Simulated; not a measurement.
Compare A (`N[Si]1(O)C[SiH2]1`) with its isomer B (`C=N[SiH](O)[SiH3]`).

Isolated molecules relaxed with PBE0-D4/def2-TZVP; ΔE leaves out vibrations. CBS: MP2 limit from def2 TZ/QZ plus the TZ coupled-cluster correction, frozen cores. DFT in def2-TZVPP. B3LYP here is the variant with VWN-RPA as its local correlation; programs differ in this. Each species was taken in one conformer, which may not be the lowest.

(1) Which isomer does CCSD(T)/CBS put lower? Give the gap. (Best estimate.)

(2) Give E(B) − E(A) in kcal/mol with PBE-D4, B2PLYP, B3LYP-D4, PBE0-D4, ωB97M-V, HF/def2-TZVPP, CCSD/def2-TZVPP. (Best estimate.)

Largest T1 diagnostic: 0.013.

Answers

(1) Computed: A, by 10.2 kcal/mol.

(2) The program gave: PBE-D4 12.2, B2PLYP 7.5, B3LYP-D4 6.3, PBE0-D4 13.5, ωB97M-V 11.3, HF/def2-TZVPP -1.0, CCSD/def2-TZVPP 7.7. The order is the other way round with HF/def2-TZVPP.

From PBE to PBE0 (25 % exact exchange), in def2-TZVPP and without D4, E(B) − E(A) moves by +1.4 kcal/mol. In def2-TZVPP, CCSD(T) changes the Hartree–Fock value by +9.4 kcal/mol (the triples alone add +0.6 kcal/mol) and MP2 changes it by +12.9 kcal/mol.

Wall-clock times of runs on species here (12 atoms): PBE-D4/def2-TZVPP single point (2 runs), 2.5 to 2.9 s each; PBE0-D4/def2-TZVP vibrational analysis, 2.4 min. They ran on 4 threads of Intel Xeon Platinum 8259CL or Intel Xeon at 2.8 GHz. The hosts were shared, and the program was a development build.
